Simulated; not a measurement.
`C=C[Si](N)(Cl)OC` + `[F][AlH][NH][SiH3]` → `C[N]([SiH3])[AlH][F]` + `C=C[Si](N)(O)Cl`  (substitution at a C–O bond)

Calculated with an electronic-structure code (gas phase, PBE0-D4/def2-TZVP geometries, no zero-point term in ΔE). CCSD(T)/CBS is the MP2 limit (def2-TZVPP, def2-QZVPP) plus CCSD(T) − MP2 in def2-TZVPP, frozen cores. Functionals use def2-TZVPP. B3LYP here is the variant with VWN-RPA as its local correlation; programs differ in this. Each species was taken in one conformer, which may not be the lowest.

```
             level  ΔE (kJ/mol)  difference from CCSD(T)/CBS
           PBE0-D4         -6.0                         -1.2
          B3LYP-D4         -1.6                          3.2
           ωB97M-V         -3.3                          1.5
             B3LYP          0.3                          5.1
     HF/def2-TZVPP          6.6                         11.4
    MP2/def2-TZVPP         -7.9                         -3.1
SCS-MP2/def2-TZVPP         -4.5                          0.3
CCSD(T)/def2-TZVPP         -5.0                         -0.2
    MP2/def2-QZVPP         -7.7                         -2.9
    CCSD/CBS(def2)         -3.4                          1.4
       CCSD(T)/CBS         -4.8                            0
```

Largest T1 diagnostic among the species: 0.012.

In def2-TZVPP, CCSD(T) changes the Hartree–Fock value by −11.6 kJ/mol (the triples alone add −1.4 kJ/mol) and MP2 changes it by −14.5 kJ/mol.

CCSD(T)/CBS has its own doubt, a few kJ/mol and more with outer-core shells, so smaller differences from it don't rank the levels.

Wall times of runs on species here (9 to 15 atoms): PBE0-D4/def2-TZVPP single point (4 runs), 2.6 to 7 s each on 2 to 4 threads, plus one NVIDIA H100 GPU for 2 of the runs; PBE0-D4/def2-TZVP vibrational analysis, 2.1 min on 2 threads. They ran on AMD EPYC 7R13 or Arm Neoverse V1. The hosts and some GPUs were shared, so the times are rough. The program was a development build.
